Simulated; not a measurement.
Mulliken charges of CH$_{5}$NO$_{2}$Si (`N[SiH2]OC=O`) from PBE/def2-TZVPP (PBE0-D4/def2-TZVP geometry).

```tsv
atom	x (Å)	y (Å)	z (Å)	charge (e)
N1	-1.902	0.183	0.599	-0.385
Si2	-0.337	-0.437	0.384	0.428
O3	0.576	0.631	-0.586	-0.243
C4	1.834	0.320	-0.870	0.186
O5	2.394	-0.671	-0.493	-0.263
H6	-2.088	0.936	1.239	0.156
H7	-2.596	0.129	-0.127	0.156
H8	-0.431	-1.719	-0.343	-0.056
H9	0.328	-0.513	1.699	-0.056
H10	2.306	1.090	-1.499	0.078
```

**Question.** By hand: the dipole of these point charges (1 e Å = 4.8032 D).

**Answer.** Σ q r = (-0.385, 0.201, 0.025) e Å, of length 0.435 e Å = 2.09 D.

**Question.** How does the dipole of the full density compare? (An estimate is asked.)

**Answer.** Computed: (-0.526, 0.388, -0.034) e Å, 3.14 D; the point charges give 0.67 times that, at 11° from its direction.

Point charges leave out the atoms' own dipoles, such as those of lone pairs, and Mulliken's split depends on the basis, so the two needn't agree.

Wall times of runs on this molecule (10 atoms): PBE0-D4/def2-TZVPP single point, 1.4 s; PBE0-D4/def2-TZVP relaxation, 14 s. They ran on 4 threads of Intel Xeon 6975P-C. The hosts were shared with other jobs. The program was a development build.
